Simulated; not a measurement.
Cost and result for the atomization energy of CH₂BBrF₂ (7 atoms, 7 bonds).

```xyz
7

B    -0.796    0.022   -0.259
C     0.630    0.353    0.241
F     0.969    0.504    1.479
F     1.623    0.694   -0.514
Br    0.220   -1.873   -0.106
H    -1.648    0.056    0.571
H    -0.997    0.244   -1.411
```

Charge 0, multiplicity 1. Correlated methods include outer-core shells of Br, which these sets cover unevenly. Scalar relativity is left out up to krypton. The bonds changed during the relaxation, so this is another structure than the one it started from. Geometry: relaxed with PBE0-D4/def2-TZVP. Program: an electronic-structure code. All runs use 4 threads of an Intel Xeon on a shared host. Times are those of one run each, without the atoms' runs, and a repeat can differ threefold. Electronic energies, without spin–orbit coupling; frozen cores. CCSD(T)/CBS adds CCSD(T) − MP2 in def2-TZVPP to the MP2 limit, and its time is that of the two runs behind it. T1 = 0.013. With those shells the extrapolation isn't a true limit. HSE06 is the plane-wave form, built on full-range PBE exchange.

CCSD(T)/CBS is a level of theory with its own doubt, some kJ/mol a heavy atom from the limit and from the frozen cores, so smaller differences don't rank the functionals.

```
                           level  functions  wall time
          LDA (SPW92)/def2-TZVPP        200      1.8 s
            revPBE-D4/def2-TZVPP        200      2.7 s
              BLYP-D4/def2-TZVPP        200        3 s
 PBE-D4/def2-TZVPP (with forces)        200      3.3 s
             HSE06-D4/def2-TZVPP        200      4.5 s
               B2PLYP/def2-TZVPP        200      7.5 s
                CCSD(T)/def2-SVP         98      8.5 s
               B97M-V/def2-TZVPP        200        9 s
              ωB97X-V/def2-TZVPP        200      9.5 s
ωB97M-V/def2-TZVPP (with forces)        200       13 s
                  MP2/def2-QZVPP        377       28 s
              CCSD(T)/def2-TZVPP        200    2.1 min
               CCSD(T)/CBS(def2)          –    2.5 min
```

(1) What atomization energy does each give, and how far from CCSD(T)/CBS? (Best estimate.)

Results:

(1) The program gave:
| level | atomization (kJ/mol) | difference from CCSD(T)/CBS | per bond |
| --- | --- | --- | --- |
| LDA (SPW92)/def2-TZVPP | 2932.3 | 515.4 | 73.6 |
| revPBE-D4/def2-TZVPP | 2462.8 | 45.9 | 6.6 |
| BLYP-D4/def2-TZVPP | 2451.9 | 35.0 | 5.0 |
| PBE-D4/def2-TZVPP (with forces) | 2551.8 | 134.9 | 19.3 |
| HSE06-D4/def2-TZVPP | 2463.5 | 46.6 | 6.6 |
| B2PLYP/def2-TZVPP | 2400.6 | -16.3 | -2.3 |
| CCSD(T)/def2-SVP | 2288.6 | -128.3 | -18.3 |
| B97M-V/def2-TZVPP | 2439.2 | 22.3 | 3.2 |
| ωB97X-V/def2-TZVPP | 2429.5 | 12.6 | 1.8 |
| ωB97M-V/def2-TZVPP (with forces) | 2437.8 | 20.9 | 3.0 |
| MP2/def2-QZVPP | 2486.8 | 69.9 | 10.0 |
| CCSD(T)/def2-TZVPP | 2349.1 | -67.8 | -9.7 |
| CCSD(T)/CBS(def2) | 2416.9 | 0.0 | 0.0 |

Leaving LDA and LC-ωPBE aside and taking each functional with its dispersion term where it has one, the values, not all of them listed here, spread over 247.6 kJ/mol, from BHLYP-D4 to PBE-D4. LDA lies +394.8 kJ/mol from PBE without D4, its usual overbinding. From BLYP to BHLYP (50 % exact exchange), in def2-TZVPP and without D4, the atomization energy moves by −132.9 kJ/mol: exact exchange takes away binding that semilocal exchange gives to molecules. At CCSD(T), def2-SVP lies −128.3 kJ/mol from the extrapolated value and def2-TZVPP −67.8 kJ/mol: correlation converges slowly with the basis, and small sets miss more of it in the bonded molecule than in its fragments.
